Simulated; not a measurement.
Reactions of C8H18, SMILES `CCC(C)CC(C)C`.

Isolated molecules relaxed with PBE0-D4/def2-TZVP; ΔE leaves out vibrations. CCSD(T)/CBS adds triple-zeta CCSD(T) − MP2 to the extrapolated MP2 energy (def2 sets, frozen cores). For Br outer-core shells are correlated without core-valence functions, which leaves a few kJ/mol of doubt a bond. Scalar relativity is left out up to krypton. Each species was taken in one conformer, which may not be the lowest.

(1) Order these by ΔE at CCSD(T)/CBS, lowest first. (Estimate.)
A. `CCC(C)CC(C)C` + `COCCO` → `COCCOC` + `CCCCC(C)C`
B. `CCC(C)CC(C)C` + `O[SiH3]` → `CC(C)O[SiH3]` + `CCC(C)C`
C. `CCC(C)CC(C)C` + HBr → `CC(C)Br` + `CCC(C)C`
D. `CCC(C)CC(C)C` + `CBO` → `CCCBO` + `CCCC(C)C`

Largest T1 diagnostic: 0.012, for `CBO`.

Answers

(1) C (-0.8 kJ/mol), D (+13.9 kJ/mol), B (+30.8 kJ/mol), A (+55.6 kJ/mol).

Wall-clock times of runs on species here: PBE0-D4/def2-TZVP vibrational analysis (6 runs), 3.5 s to 4.1 min each. They ran on 2 to 4 threads of various AMD EPYC and Arm Neoverse processors (where recorded), plus one NVIDIA H100 GPU for one of the runs. Some shared hosts and GPUs; development build.
